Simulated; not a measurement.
The gradient vanishes at this geometry of GeH3(OH).

```xyz
6

Ge    -0.3479     0.0000    -0.2754
O      1.3607     0.0000     0.3183
H      1.3832     0.0000     1.2883
H     -0.5412     1.2720    -1.1350
H     -1.3134     0.0000     0.9389
H     -0.5412    -1.2720    -1.1350
```
Charge 0, spin multiplicity 1.

### Question
A frequency calculation with PBE/def2-TZVP, restricted as run follows. What does it show?

### Answer
First-order saddle, 183i cm⁻¹. Vibrational wavenumbers (cm⁻¹): 183i, 575, 616, 661, 833, 839 (the lowest ones). The lowest imaginary mode moves mainly H3. Stepping along it and relaxing lowers the energy by 0.019 eV: the bonds are kept, in a shape that is tetrahedral (that point against this one: another conformation, H–Ge–O–H torsions 60/61/180° against 0/120°), and the point group is then Cs (minimum).
